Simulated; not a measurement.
`O[SiH2]/C=C/[SiH3]` + `[CH3][Nb]([OH])([OH])=[S]` → `C[SiH2]/C=C/[SiH3]` + `[OH][Nb]([OH])([OH])=[S]`  (redistribution)

Computed with an electronic-structure code on PBE0-D4/def2-TZVP structures; ΔE is electronic, products minus reactants. CCSD(T)/CBS adds triple-zeta CCSD(T) − MP2 to the extrapolated MP2 energy (def2 sets, frozen cores). Double bonds are as drawn, so ΔE can hold a change between cis and trans. Functionals use def2-TZVPP. Elements past krypton have def2 core potentials. For Nb outer-core shells are correlated without core-valence functions, which leaves a few kJ/mol of doubt a bond. Each species was taken in one conformer, which may not be the lowest.

| level | ΔE (kJ/mol) |
| --- | --- |
| ωB97X-V | -54.0 |
| BLYP | -54.8 |
| r2SCAN0 | -50.0 |
| CAM-B3LYP | -52.4 |
| MP2/def2-SVP | -63.9 |
| MP2/def2-TZVPP | -45.3 |
| HF/def2-QZVPP | -41.9 |
| HF/CBS(def2) | -41.8 |

Task: What does CCSD(T)/CBS give? (Estimate.)

Result: the program gave: -44.3 kJ/mol. The listed levels differ from it by -9.7, -10.5, -5.7, -8.1, -19.6, -1.0, 2.4, 2.5 kJ/mol.

Task: What do rigid-rotor, harmonic-oscillator terms from PBE0-D4/def2-TZVP frequencies (298.15 K, 1 bar) make of the CCSD(T)/CBS value? (Estimate.)

Result: the program gave: ΔZPE = +0.7 kJ/mol, ΔH = -43.8 kJ/mol, ΔS = -11 J/(mol·K), ΔG = -40.5 kJ/mol.

Largest T1 diagnostic among the species: 0.023, so the coupled-cluster value is less sure than usual.

At CCSD(T), def2-SVP lies −18.8 kJ/mol from the extrapolated value and def2-TZVPP −1.0 kJ/mol. From PBE to PBE0 (25 % exact exchange), in def2-TZVPP and without D4, ΔE moves by +4.3 kJ/mol. Leaving LDA and LC-ωPBE aside and taking each functional with its dispersion term where it has one, the values, not all of them listed here, spread over 13.8 kJ/mol, from revPBE-D4 to BHLYP-D4.

Wall times of runs on species here (8 to 15 atoms): revPBE-D4/def2-TZVPP single point (4 runs), 1.1 to 2.2 s each; PBE-D4/def2-TZVPP single point (4 runs), 1.5 to 2.8 s each; BHLYP-D4/def2-TZVPP single point (4 runs), 1.8 to 3.8 s each; CCSD(T)/def2-SVP single point (4 runs), 4.6 to 7.5 s each; MP2/def2-QZVPP single point (4 runs), 9.5 to 38 s each; CCSD(T)/def2-TZVPP single point (4 runs), 53 s to 6.1 min each. They ran on 4 threads of Intel Xeon 6975P-C or Intel Xeon Platinum 8581C (where recorded). Some hosts were shared, so the times are rough. The program was a development build.
